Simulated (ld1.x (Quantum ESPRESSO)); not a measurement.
**astatine TM: all-electron and pseudo phase curves**

At (Z = 85), norm-conserving Troullier–Martins (Kleinman–Bylander form), made with ld1.x (Quantum ESPRESSO) 7.5 (PBE, fully relativistic). Core [Xe] 4f14 5d10, reference 6s1.75 6p5.25. Waves: 6s (bound): rc 1.86 bohr; 6d channel at 0.2 Ry: rc 1.72 bohr; 6p (bound): rc 2.12 bohr. Local part: the p channel. Core correction: a·sin(br)/r model core inside 0.70 bohr.

Open shells are filled in proportion to 2j + 1 (rel_dist='average').

The phase is arctan(r·u′/u) with u = r·R(r), unwrapped; energies in Ry, scanned from -3 to 5 Ry. A pole is an energy at which the radial function vanishes at the test radius. The pseudo phase is shifted by a multiple of π to meet the all-electron one at the reference energy, and phase errors are pseudo minus all-electron; the curves can meet again beyond the range given. Levels narrower than the energy grid can be missing from the lists of poles.

```csv
channel,radius (bohr),reference energy (Ry),"poles, all-electron","poles, pseudo",unbroken range about the reference energy with phases within 0.05 rad,phase error 1 Ry above the reference energy (rad)
s,2.31,-1.43,0.22,0.17,below 2.2,-0.003
p1/2,2.31,-0.66,1.74,2.22,not even at the reference energy,+0.160
p3/2,2.31,-0.44,2.77,2.22,not even at the reference energy,-0.088
d3/2,2.31,0.20,-2.96,-2.50,above -2.2,+0.003
d5/2,2.31,0.20,-2.64,-2.33,above -2.1,+0.003
```

Note: ghost states, extra bound levels that the all-electron valence spectrum of the same l lacks: d3/2 at -35.6 eV, d5/2 at -33.5 eV. A true bound ghost makes a file unfit for plane-wave use. The potential misses its own reference levels by up to 2.2 eV, so it is not fit for use.

Phases in the s channel:

| E (Ry) | all-electron | pseudo |
| --- | --- | --- |
| -3.00 | 1.081 | 1.078 |
| -2.76 | 0.995 | 0.991 |
| -2.52 | 0.860 | 0.856 |
| -2.28 | 0.632 | 0.627 |
| -2.04 | 0.232 | 0.227 |
| -1.80 | -0.338 | -0.341 |
| -1.56 | -0.818 | -0.818 |
| -1.32 | -1.101 | -1.101 |
| -1.08 | -1.264 | -1.264 |
| -0.84 | -1.366 | -1.368 |
| -0.60 | -1.436 | -1.438 |
| -0.36 | -1.487 | -1.490 |
| -0.12 | -1.527 | -1.531 |
| 0.12 | -1.559 | -1.564 |
| 0.36 | -1.586 | -1.593 |
| 0.60 | -1.609 | -1.618 |
| 0.84 | -1.630 | -1.641 |
| 1.08 | -1.650 | -1.664 |
| 1.32 | -1.669 | -1.686 |
| 1.56 | -1.687 | -1.710 |
| 1.80 | -1.705 | -1.735 |
| 2.04 | -1.724 | -1.763 |
| 2.28 | -1.744 | -1.796 |
| 2.52 | -1.765 | -1.836 |
| 2.76 | -1.788 | -1.889 |
| 3.00 | -1.815 | -1.964 |
| 3.24 | -1.845 | -2.081 |
| 3.48 | -1.881 | -2.288 |
| 3.72 | -1.925 | -2.700 |
| 3.96 | -1.980 | -3.399 |
| 4.20 | -2.053 | -3.973 |
| 4.44 | -2.150 | -4.263 |
| 4.68 | -2.289 | -4.416 |
| 4.92 | -2.492 | -4.509 |

Cost: the calculation behind this took 2.6 s of wall time on one thread (processor not recorded).
